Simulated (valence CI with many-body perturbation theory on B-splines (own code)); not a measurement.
Questions on Cm⁸¹⁺

Level of theory: relativistic CI+MBPT: five valence electrons over a frozen Dirac-Fock core [Ne], a basis of 11 s, 11 p, 10 d, 8 f, 5 g, 2 h functions for each j, with the one-electron correlation potential Σ1 (screened to all orders), the two-electron term Σ2, the three-electron term Σ3, Breit, model QED; selected single and double excitations, second order for the rest, scaled by the run's own slope (own B-spline code, finite nucleus).

The last digits are not significant, and no measured levels were compared; by estimate large intervals hold to a few tenths of a per cent, small ones and those within an open d or f shell to about a per cent. Among the levels kept, up to 3400 cm⁻¹ of a level comes from second order outside the variational space, and about a tenth of that is noise between levels of different J, which matters for small intervals.

Levels are named by their leading jj configuration (3d3/2^4 stands for four electrons in 3d with j = 3/2), which in mixed levels can hold well under half, so a name can repeat and another be missing.

Rates and lifetimes use the calculated energies. Strong lines usually hold to 10 to 20 %, long lifetimes can be off by a factor of two.

(1) What is the ground level?

(2) Name the longest-lived excited levels whose lifetime is computed, and their main decay.

(3) Where does the other parity begin?

(4) Among levels below 3657.7 eV, which E1 lines absorb most strongly from the ground level?

(5) What is the ionisation energy?

(6) How well does LS coupling describe the low levels?

## Answers

(1) (3s^2 3p1/2^2 3p3/2) J=3/2, composition 49 % 3s2 3p3 2P° + 28 % 3s2 3p3 2D° + 23 % 3s2 3p3 4S°, g = 1.317.

(2) (3s^2 3p1/2 3p3/2 3d5/2) J=9/2 at 1873.3 eV lives 1.32 ns, mostly by E2 to (3s^2 3p1/2^2 3d5/2) J=5/2; (3s^2 3p1/2 3p3/2 3d3/2) J=7/2 at 1602.3 eV lives 176 ps, mostly by E1 to (3s^2 3p1/2 3p3/2^2) J=5/2.

(3) At (3s^2 3p1/2^2 3d3/2) J=3/2, 322.3 eV.

(4) to (3s^2 3p1/2 3p3/2 3d3/2) J=3/2 at 0.7411 nm, f = 0.586; to (3s^2 3p1/2 3p3/2 3d3/2) J=5/2 at 0.7524 nm, f = 0.407; to (3s^2 3p1/2 3p3/2 3d3/2) J=1/2 at 0.7436 nm, f = 0.196.

(5) 11272 eV; NIST lists 11270 ± 160 eV (theoretical).

(6) Among the lowest 20 levels the leading LS term, summed over configurations, holds 51 % on average. For single configurations the figures are 48 % in LS and 91 % in jj coupling. Terms mix most in the J = 3/2 level at 1595.1 eV, where the leading one holds 28 %.

Time and hardware: the calculation behind this needed 2.4 min of wall time on one thread of Arm Neoverse V1. The host was shared with other jobs, which can slow a run.
